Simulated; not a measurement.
Program: an electronic-structure code.

Input file:

```yaml
crystal:
  periodic: [false, false, false]
  atoms:
    - { symbol: B, position_ang: [-0.3346, -0.1023, -0.327] }
    - { symbol: C, position_ang: [0.2664, 0.0511, 1.427] }
    - { symbol: O, position_ang: [0.0598, -1.345, -0.7863] }
    - { symbol: O, position_ang: [-1.6212, 0.3835, -0.3415] }
    - { symbol: H, position_ang: [0.6512, 0.6493, 0.2259] }
    - { symbol: S, position_ang: [0.9461, 1.3433, -1.4035] }
    - { symbol: H, position_ang: [1.1277, -0.5721, 1.634] }
    - { symbol: H, position_ang: [0.3323, 1.0002, 1.9522] }
    - { symbol: H, position_ang: [-0.6277, -0.4467, 1.7852] }
    - { symbol: H, position_ang: [-0.6015, -1.8385, -1.2657] }
    - { symbol: H, position_ang: [-2.0493, 0.4538, -1.1928] }
    - { symbol: H, position_ang: [1.8508, 0.4234, -1.7074] }
magnetization:
  spin_polarized: true
basis:
  gaussian: { orbitals: "6-31G" }
hamiltonian:
  xc: pbe0
  dispersion: d4
md:
  timestep: 0.5
  n_steps: 25
  ensemble: nvt_langevin
  initial_velocities: maxwell_boltzmann
  seed: 306886
```

Command:

```bash
$ dft run input.yaml --threads 1 --pin off --max-ram 2048MiB --backend cpu --events-out ev --progress --plain --runs-dir out
```

Question: Does this input run?

Answer: The program refused the input.

```
Error: invalid value for `md.temperature`: is required — the nvt_* ensembles, npt_langevin and the maxwell_boltzmann velocity draw need a target temperature in K
```

Time and hardware: the PBE0-D4/6-31G dynamics run behind this (12 atoms in its input) lasted 0.04 s of wall time on one thread of Arm Neoverse N1. The host was shared, and the program was a development build.
